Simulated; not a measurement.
A set of 12 reactions (ligand exchange), with CCSD(T)/CBS values in kJ/mol:

```
                                                                 reaction      ΔE
                           `OC(Cl)[SiH2]Cl` + H₂S → `OC(Cl)[SiH2]S` + HCl    28.9
                   `[SiH3]C[NH][GaH2]` + `BO` → `B[O][GaH2]` + `NC[SiH3]`     1.0
  `C[Si](C)(C)P` + `BN[SiH2][SiH3]` → `BN([SiH2][SiH3])[Si](C)(C)C` + PH₃   -35.9
                `O=C[SiH2][SiH](O)Cl` + H–F → `O[SiH](Cl)[SiH2]F` + `C=O`  -132.6
                     `BN(B)[SiH2]F` + `OC[TeH]` → `OC[Te][SiH2]F` + `BNB`   -16.1
                  `Cl[SiH2]CBr` + `N[SiH2]N` → `N[SiH2]N[SiH2]Cl` + `CBr`   -77.1
  `BCO[SiH2][SiH3]` + `C=CCN[SiH3]` → `BN([SiH3])CC=C` + `CO[SiH2][SiH3]`  -149.5
`[CH3][W]([CH3])(=[NH])=[NH]` + NH₃ → `[CH3][W](=[NH])(=[NH])[NH2]` + CH₄  -101.7
            `BCO[SiH2][SiH3]` + `OC(O)Cl` → `OC(Cl)O[SiH3]` + `BCO[SiH3]`   -89.7
       `[AlH2][CH2][AlH][GeH3]` + HCl → `[AlH2][Cl]` + `[CH3][AlH][GeH3]`  -140.6
    `BCO[SiH2][SiH3]` + `FC1N[SiH2]1` → `BN1[SiH2]C1F` + `CO[SiH2][SiH3]`  -134.4
                       `[CH3][SnH2][I]` + `CCO` → `CC[O][SnH2][CH3]` + HI    99.0
```

Isolated molecules relaxed with PBE0-D4/def2-TZVP; ΔE leaves out vibrations. CCSD(T)/CBS is the MP2 limit (def2-TZVPP, def2-QZVPP) plus CCSD(T) − MP2 in def2-TZVPP, frozen cores. This one scheme is used for every species. Functionals use def2-TZVPP. B3LYP here is the variant with VWN-RPA as its local correlation; programs differ in this. Elements past krypton have def2 core potentials. For Br, Ga, Ge, I, Sn, Te, W outer-core shells are correlated without core-valence functions, which leaves a few kJ/mol of doubt a bond. Scalar relativity is left out up to krypton. One conformer a species, not always the lowest.

**Question.** Give the mean, mean absolute and largest difference (level minus CCSD(T)/CBS, kJ/mol) for: PBE-D4, PBE0-D4, B3LYP-D4, ωB97X-V, ωB97M-V, B2PLYP, PBE, r2SCAN, B3LYP, HF/def2-TZVPP, CCSD/def2-TZVPP, HF/def2-QZVPP, HF/CBS(def2), CCSD/CBS(def2). (Estimate.)

**Answer.** The calculation gave: 
```json
{"level": "PBE-D4", "mean": "4.4", "mean absolute": "8.7", "largest": "25.5"}
{"level": "PBE0-D4", "mean": "3.4", "mean absolute": "6.4", "largest": "18.6"}
{"level": "B3LYP-D4", "mean": "-2.0", "mean absolute": "2.5", "largest": "-5.3"}
{"level": "ωB97X-V", "mean": "-0.8", "mean absolute": "3.5", "largest": "-8.8"}
{"level": "ωB97M-V", "mean": "-0.9", "mean absolute": "2.5", "largest": "-7.1"}
{"level": "B2PLYP", "mean": "-2.4", "mean absolute": "4.6", "largest": "-8.5"}
{"level": "PBE", "mean": "5.1", "mean absolute": "9.2", "largest": "25.7"}
{"level": "r2SCAN", "mean": "0.4", "mean absolute": "4.0", "largest": "10.9"}
{"level": "B3LYP", "mean": "-1.0", "mean absolute": "6.1", "largest": "17.7"}
{"level": "HF/def2-TZVPP", "mean": "-5.7", "mean absolute": "15.7", "largest": "-30.6"}
{"level": "CCSD/def2-TZVPP", "mean": "-1.6", "mean absolute": "3.6", "largest": "8.6"}
{"level": "HF/def2-QZVPP", "mean": "-6.0", "mean absolute": "16.1", "largest": "-32.7"}
{"level": "HF/CBS(def2)", "mean": "-6.0", "mean absolute": "16.1", "largest": "-32.9"}
{"level": "CCSD/CBS(def2)", "mean": "-0.2", "mean absolute": "2.4", "largest": "-5.0"}
```

The largest T1 diagnostic in the set is 0.020, for `[CH3][W]([CH3])(=[NH])=[NH]` (customary mark 0.02).

CCSD(T)/CBS is a level of theory with its own doubt, and the functionals carry their triple-zeta basis error, so these figures describe this set and don't rank the functionals.

Wall times of runs on species here (2 to 24 atoms): PBE-D4/def2-TZVPP single point (44 runs), 0.2 to 16 s each on 2 to 4 threads, plus one NVIDIA H100 GPU for 2 of the runs; B3LYP-D4/def2-TZVPP single point (44 runs), 0.25 to 24 s each on 2 to 4 threads, plus one NVIDIA H100 GPU for 2 of the runs; CCSD(T)/def2-QZVPP single point (11 runs), 0.75 to 37 s each on 2 to 4 threads, plus one NVIDIA H100 GPU for one of the runs; wB97M-V/def2-TZVPP single point (44 runs), 0.55 to 21 s each on 2 to 4 threads, plus one NVIDIA H100 GPU for 2 of the runs; PBE0-D4/def2-TZVP relaxation (44 runs), 0.6 s to 3 min each on 2 to 4 threads, plus one NVIDIA H100 GPU for 2 of the runs; PBE0-D4/def2-TZVP vibrational analysis (40 runs), 1.2 s to 4.2 min each on 2 to 4 threads. They ran on various AMD EPYC, Arm Neoverse and Intel Xeon processors (where recorded). Some hosts and some GPUs were shared, so the times are rough. The program was a development build.
